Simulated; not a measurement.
**Match the barriers**

Saddle point of C₅H₁₁Al, singlet (C₃H₉Al ([CH3][Al]([CH3])[CH3]) + C₂H₂ (C#C) → C₅H₁₁Al ([CH3][CH][CH][Al]([CH3])[CH3]); bonds formed: Al1–C5, C2–C6; bonds broken: Al1–C2), PBE0-D4/def2-TZVP structure:

```xyz
17
angstrom
Al -0.0676 -0.3283 0.1434
C 0.1664 1.7397 -0.0540
C -1.9768 -0.6862 0.4334
C 1.3502 -0.9764 1.3379
C 0.4288 -0.7517 -1.8180
C 0.5477 0.4886 -1.8576
H -0.5630 2.3224 -0.6145
H 1.1615 2.1721 -0.1457
H -0.1165 1.8102 1.0093
H -2.3044 -0.2848 1.3989
H -2.1955 -1.7583 0.4427
H -2.6024 -0.2299 -0.3394
H 2.3432 -0.6571 1.0082
H 1.2047 -0.5954 2.3549
H 1.3615 -2.0686 1.4049
H 0.5124 -1.6437 -2.4115
H 0.7498 1.4471 -2.2934
```

Computed with an electronic-structure code (basis: def2-TZVPP, with def2-QZVPP for the basis limit); correlated methods freeze the cores. B3LYP uses VWN-RPA correlation. Extrapolation: Hartree–Fock as exp(−7.88 √X), correlation as X^−2.97. Four methods, as single points on the PBE0-D4 structures, gave these electronic barriers from the start structure: 15.30, 17.64, 21.74, 30.43 kcal/mol.

Question: The methods were, in alphabetical order, B3LYP-D4, BLYP-D4, HF, MP2. Which gave which? (A judgement: the text doesn't fix the answer.)

Answer: By the calculation: BLYP-D4 15.30; B3LYP-D4 17.64; MP2 21.74; HF 30.43 kcal/mol. For comparison, CCSD(T) at an estimated basis limit (MP2 extrapolated from triple and quadruple zeta, plus CCSD(T) − MP2 in triple zeta) gives 20.67 kcal/mol.

The T1 diagnostic stays at or below 0.016.

Labels in which every atom is bracketed show which atoms are joined, not bond orders.

For scale, one of the runs: CCSD(T)/def2-TZVPP, 351 basis functions, launched by `dft run in.yaml --threads 4 --pin off --events-out ev --progress --plain --max-ram 46080MiB --backend cuda --devices 0, --max-vram 37GiB`. The run took 6.5 s on 4 CPU threads of an AMD EPYC 7R13 and a share of one NVIDIA H100 (shared host), with 0.9 GiB of host memory at its peak.
